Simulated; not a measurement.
Born–Oppenheimer molecular dynamics of Cl2H3NSi (7 atoms, charge 0, multiplicity 1). It starts from a relaxed structure.

Level of theory: RKS PBE-D4/def2-SVP.

```yaml
ensemble: NVT, Langevin thermostat
time_step: 0.25 fs
steps_asked: 250
set_temperature: 300 K
friction: 0.005 /fs
seed: 249853
```

Frames 2.5 fs apart, positions in Å, forces in eV/Å.

Velocities at 30.0 fs (Å/ps):

```
Si 2.57 -0.10 1.86
N -1.77 -4.80 0.00
H -2.67 -6.64 4.79
H 7.89 -1.28 -1.27
H 19.18 -3.50 -5.81
Cl -2.16 -0.37 -0.52
Cl 0.58 1.28 1.39
```

```xyz
7
Properties=species:S:1:pos:R:3:forces:R:3 time_fs=30.0 energy_less_start_eV=0.152 T=87
Si 0.043 0.018 0.151 -0.61 -0.49 -0.83
N 0.098 -0.320 1.812 -0.39 -0.37 0.52
H -0.489 -1.018 2.295 0.07 0.39 -0.44
H 0.618 0.242 2.469 0.36 0.37 0.38
H 1.385 0.052 -0.450 0.41 0.20 -0.06
Cl -0.986 1.648 -0.660 0.15 0.24 0.42
Cl -1.034 -1.557 -0.661 0.02 -0.34 0.01
7
Properties=species:S:1:pos:R:3:forces:R:3 time_fs=32.5 energy_less_start_eV=0.160 T=92
Si 0.049 0.017 0.156 -0.06 -0.42 -1.25
N 0.092 -0.333 1.812 0.39 0.46 1.01
H -0.496 -1.024 2.289 -0.05 0.24 -0.25
H 0.648 0.239 2.468 -0.24 -0.28 -0.21
H 1.433 0.048 -0.460 -0.29 0.20 0.26
Cl -0.991 1.647 -0.661 0.24 0.16 0.47
Cl -1.032 -1.554 -0.657 0.01 -0.36 -0.03
7
Properties=species:S:1:pos:R:3:forces:R:3 time_fs=35.0 energy_less_start_eV=0.181 T=83
Si 0.055 0.014 0.158 0.17 -0.32 -1.27
N 0.088 -0.344 1.817 0.99 1.15 0.47
H -0.509 -1.022 2.265 -0.44 -0.23 0.21
H 0.670 0.225 2.459 -0.42 -0.46 -0.22
H 1.465 0.051 -0.454 -0.61 0.18 0.38
Cl -0.994 1.646 -0.660 0.31 0.09 0.50
Cl -1.029 -1.550 -0.654 0.00 -0.41 -0.08
7
Properties=species:S:1:pos:R:3:forces:R:3 time_fs=37.5 energy_less_start_eV=0.161 T=118
Si 0.064 0.009 0.158 -0.04 -0.13 -0.90
N 0.089 -0.350 1.825 -0.03 0.16 -0.44
H -0.551 -1.026 2.244 -0.03 0.19 0.09
H 0.672 0.188 2.450 0.18 0.12 0.58
H 1.468 0.078 -0.429 -0.43 0.13 0.27
Cl -0.997 1.645 -0.658 0.36 0.01 0.52
Cl -1.026 -1.547 -0.650 -0.01 -0.47 -0.13
7
Properties=species:S:1:pos:R:3:forces:R:3 time_fs=40.0 energy_less_start_eV=0.151 T=165
Si 0.074 0.004 0.154 -0.66 0.08 -0.27
N 0.090 -0.359 1.831 -0.34 -0.12 -0.54
H -0.601 -1.018 2.223 0.34 0.51 0.00
H 0.683 0.153 2.471 0.07 0.05 0.51
H 1.449 0.113 -0.385 0.18 0.09 -0.03
Cl -1.000 1.645 -0.656 0.40 -0.08 0.52
Cl -1.023 -1.545 -0.647 0.00 -0.53 -0.19
7
Properties=species:S:1:pos:R:3:forces:R:3 time_fs=42.5 energy_less_start_eV=0.162 T=155
Si 0.082 -0.002 0.147 -1.02 0.32 0.28
N 0.088 -0.369 1.833 0.56 0.63 -0.21
H -0.640 -0.986 2.199 0.05 0.19 0.24
H 0.703 0.113 2.516 -0.59 -0.42 -0.32
H 1.444 0.155 -0.348 0.59 0.05 -0.24
Cl -1.003 1.646 -0.654 0.43 -0.15 0.51
Cl -1.020 -1.542 -0.645 -0.02 -0.61 -0.27
7
Properties=species:S:1:pos:R:3:forces:R:3 time_fs=45.0 energy_less_start_eV=0.163 T=169
Si 0.088 -0.008 0.142 -0.58 0.63 0.49
N 0.090 -0.378 1.835 0.80 0.77 -0.63
H -0.666 -0.943 2.183 -0.50 -0.27 0.44
H 0.697 0.048 2.553 -0.35 -0.15 -0.34
H 1.476 0.196 -0.324 0.20 -0.08 -0.15
Cl -1.006 1.647 -0.651 0.46 -0.23 0.51
Cl -1.018 -1.541 -0.644 -0.03 -0.67 -0.32
7
Properties=species:S:1:pos:R:3:forces:R:3 time_fs=47.5 energy_less_start_eV=0.190 T=137
Si 0.096 -0.014 0.138 0.04 0.95 0.54
N 0.096 -0.382 1.835 -0.46 -0.13 -0.96
H -0.701 -0.916 2.188 -0.04 0.04 0.05
H 0.671 -0.021 2.581 0.39 0.39 0.20
H 1.525 0.236 -0.307 -0.43 -0.25 0.00
Cl -1.008 1.648 -0.647 0.50 -0.32 0.52
Cl -1.017 -1.540 -0.645 -0.01 -0.68 -0.35
7
Properties=species:S:1:pos:R:3:forces:R:3 time_fs=50.0 energy_less_start_eV=0.236 T=101
Si 0.104 -0.018 0.135 0.28 1.14 0.61
N 0.099 -0.386 1.833 -0.69 -0.27 -0.23
H -0.738 -0.881 2.190 0.36 0.25 -0.21
H 0.670 -0.069 2.618 0.18 0.29 -0.33
H 1.556 0.255 -0.285 -0.69 -0.34 0.02
Cl -1.009 1.650 -0.644 0.55 -0.39 0.53
Cl -1.016 -1.538 -0.648 0.01 -0.68 -0.38
7
Properties=species:S:1:pos:R:3:forces:R:3 time_fs=52.5 energy_less_start_eV=0.250 T=66
Si 0.111 -0.020 0.133 -0.08 1.06 0.79
N 0.097 -0.392 1.832 -0.03 0.12 0.30
H -0.762 -0.837 2.182 0.09 0.06 -0.10
H 0.679 -0.102 2.646 -0.25 0.09 -1.02
H 1.546 0.245 -0.266 -0.37 -0.28 -0.11
Cl -1.009 1.649 -0.641 0.59 -0.41 0.52
Cl -1.017 -1.538 -0.650 0.04 -0.64 -0.38
7
Properties=species:S:1:pos:R:3:forces:R:3 time_fs=55.0 energy_less_start_eV=0.235 T=78
Si 0.118 -0.021 0.132 -0.79 0.81 0.98
N 0.096 -0.400 1.834 -0.21 0.12 -0.80
H -0.779 -0.799 2.166 -0.27 -0.15 0.13
H 0.675 -0.122 2.623 0.30 0.35 -0.19
H 1.518 0.215 -0.261 0.27 -0.13 -0.30
Cl -1.009 1.648 -0.637 0.63 -0.42 0.53
Cl -1.018 -1.539 -0.651 0.08 -0.57 -0.35
7
Properties=species:S:1:pos:R:3:forces:R:3 time_fs=57.5 energy_less_start_eV=0.225 T=100
Si 0.125 -0.019 0.134 -1.28 0.56 0.83
N 0.096 -0.406 1.831 -0.74 -0.09 -1.30
H -0.806 -0.776 2.147 0.12 0.01 0.19
H 0.688 -0.112 2.588 0.49 0.43 0.38
H 1.505 0.180 -0.283 0.60 -0.04 -0.35
Cl -1.007 1.647 -0.634 0.66 -0.42 0.54
Cl -1.021 -1.542 -0.655 0.14 -0.45 -0.29
```

Of the whole run (62 fs, mean temperature of the second half 117 K): The mean temperature of the second half is 61 % below the set value. A run of 0.062 ps of so small a system gives no equilibrium averages.

Time of the run: 7.8 min on 2 threads of Intel(R) Xeon(R) Platinum 8259CL CPU @ 2.50GHz (Skylake/Cascade Lake) (shared host), peak memory 0.15 GiB.
